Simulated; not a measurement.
Basis sets compared for cis-Ni(mmp)2 (C10H22NiO4). The state is a singlet with charge 0. Geometry r2SCAN-D4/def2-SVP. The program on 2 threads of AMD EPYC 7R13 on a shared host and a share (18 GiB) of an NVIDIA H100 80GB HBM3; times are rough, and most runs start from earlier orbitals.

```csv
atom,x (Å),y (Å),z (Å)
Ni1,-0.115,0.007,0.044
O2,-1.379,1.294,-0.014
C3,-0.726,2.524,0.017
C4,-0.009,2.752,1.360
C5,-1.758,3.626,-0.230
C6,0.288,2.504,-1.134
O7,1.003,1.246,-0.993
C8,1.490,0.736,-2.229
H9,-0.740,2.630,2.173
H10,0.777,1.992,1.506
H11,0.450,3.753,1.431
H12,-2.488,3.617,0.593
H13,-2.303,3.425,-1.165
H14,-1.297,4.626,-0.282
H15,1.029,3.325,-1.135
H16,-0.256,2.484,-2.095
H17,1.978,-0.225,-2.020
H18,2.219,1.441,-2.666
H19,0.659,0.576,-2.938
O20,-1.146,-1.137,0.985
C21,-0.820,-2.428,0.577
C22,-1.213,-2.675,-0.891
C23,-1.536,-3.421,1.495
C24,0.698,-2.566,0.755
O25,1.267,-1.388,0.121
C26,2.505,-0.986,0.695
H27,-2.281,-2.440,-1.012
H28,-0.648,-1.999,-1.555
H29,-1.031,-3.716,-1.209
H30,-2.622,-3.297,1.370
H31,-1.291,-3.201,2.545
H32,-1.269,-4.466,1.267
H33,1.155,-3.461,0.295
H34,0.940,-2.528,1.832
H35,2.830,-0.075,0.174
H36,3.257,-1.783,0.563
H37,2.383,-0.767,1.770
```

Single mean-field runs in def2-TZVP are fitted with def2-universal-jkfit. The restricted singlet is unstable towards broken spin symmetry in Hartree–Fock (as tested in another run); at PBE-D4/def2-SVP, PBE-D4/def2-TZVP, PBE0-D4/def2-SVP, PBE0-D4/def2-TZVP this wasn't settled. The order of the spin states hangs on the level: the triplet lies 0.12 eV below the singlet at PBE0-D4/def2-TZVP, but 0.30 eV above it at PBE-D4/def2-TZVP.

| level | functions | energy (Eh) | HOMO (eV) | LUMO (eV) | wall time |
| --- | --- | --- | --- | --- | --- |
| PBE-D4/def2-SVP | 337 | -2201.7709 | -3.18 | -1.97 | 2.6 s |
| PBE0-D4/def2-SVP | 337 | -2201.8236 | -5.35 | -0.37 | 2.5 s |

Q: Estimate the rows for PBE-D4/def2-TZVP (with forces), PBE0-D4/def2-TZVP.

A: 
```
                         level  functions  energy (Eh)  HOMO (eV)  LUMO (eV)  wall time
PBE-D4/def2-TZVP (with forces)        611   -2202.7653      -3.56      -2.29      4.8 s
             PBE0-D4/def2-TZVP        611   -2202.7985      -5.61      -0.66      3.9 s
```
